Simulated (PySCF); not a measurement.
## Spinor energies of Es⁶³⁺ (einsteinium, charge +63)

Start: [Kr]. Calculated with PySCF 2.14 in an even-tempered Gaussian basis (15 s from 12 bohr⁻², ratio 2.8; 14 p from 15 bohr⁻², ratio 2.8; 9 d from 27 bohr⁻², ratio 2.8; 4 f from 67 bohr⁻², ratio 3): generalised Hartree-Fock with the X2C-1e Hamiltonian and a Gaussian nucleus; spin-orbit coupling (SO) screened by Boettger's factors.

```csv
spinor shell,electrons,"ε, screened SO (eV)",weight of nominal j (screened SO),"rms radius, screened SO (bohr)"
1s1/2,2,-143082.2,1.000,0.0136
2s1/2,2,-30811.2,1.000,0.0551
2p1/2,2,-29904.2,1.000,0.0458
2p3/2,4,-24349.8,1.000,0.0563
3s1/2,2,-10734.0,1.000,0.140
3p1/2,2,-10335.6,1.000,0.132
3p3/2,4,-8966.8,1.000,0.151
3d3/2,4,-8374.0,1.000,0.130
3d5/2,6,-8106.2,1.000,0.135
4s1/2,2,-5078.0,1.000,0.292
4p1/2,2,-4902.8,1.000,0.283
4p3/2,4,-4446.8,1.000,0.309
```

```tsv
quantity	screened SO
E (hartree)	-30571.27553
M_J	0
⟨J²⟩	0.000
⟨L²⟩	0.305
⟨S²⟩	0.305
```

Breit and QED terms are absent; they matter most for the inner s and p1/2 levels.

Densities and radii are taken from the X2C orbitals without a picture-change correction, which distorts them close to the nucleus.
